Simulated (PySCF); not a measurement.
Two-component Hartree-Fock for Ac⁵⁴⁺ (actinium, charge +54)

Start: [Ar] 3d10 4s2 4p5; 4p1/2 filled at m_j = +1/2; 4p3/2 filled at m_j = -3/2, -1/2, +1/2, +3/2. Calculated with PySCF 2.14 in an even-tempered Gaussian basis (16 s from 8.6 bohr⁻², ratio 2.8; 14 p from 11 bohr⁻², ratio 2.8; 8 d from 20 bohr⁻², ratio 2.8; 4 f from 50 bohr⁻², ratio 3): generalised Hartree-Fock with the X2C-1e Hamiltonian and a Gaussian nucleus; one run each with spin-orbit coupling (SO) screened by Boettger's factors, then bare. This is a chosen level, not necessarily the ground level.

```
spinor shell  electrons  ε, screened SO (eV)  ε, bare SO (eV)  weight of nominal j (bare SO)  rms radius, bare SO (bohr)
       1s1/2          2            -110363.4        -110360.0                          1.000                      0.0161
       2s1/2          2             -22973.0         -22971.9                          1.000                      0.0649
       2p1/2          2             -22220.0         -22291.8                          1.000                      0.0544
       2p3/2          4             -18962.0         -18943.1                          1.000                      0.0637
       3s1/2          2              -7915.3          -7915.0                          1.000                       0.164
       3p1/2          2              -7582.8          -7599.5                          1.000                       0.155
       3d3/2          4              -6291.5          -6304.5                          1.000                       0.149
       3d5/2          6              -6130.0          -6122.1                          1.000                       0.154
       4s1/2          2              -3724.3          -3724.2                          1.000                       0.343
       4p1/2          1              -3589.5          -3595.0                          1.000                       0.333
       4p3/2          4              -3328.6          -3327.1                          1.000                       0.357
```

**Question.** Where does 3p3/2 lie, and what is the 3p spin-orbit splitting (bare SO)?

**Answer.** At -6797.4 eV, 802.12 eV above 3p1/2.

```
   quantity   screened SO       bare SO
E (hartree)  -23493.23404  -23496.76260
        M_J           1/2           1/2
       ⟨J²⟩         0.751         0.751
       ⟨L²⟩         2.148         2.158
       ⟨S²⟩         0.897         0.906
```

Each row is a mean over spinors that exchange with the open shell spreads, by up to 9.484 eV (3p1/2).

Breit and QED terms are absent; they matter most for the inner s and p1/2 levels.

Densities and radii are taken from the X2C orbitals without a picture-change correction, which distorts them close to the nucleus.
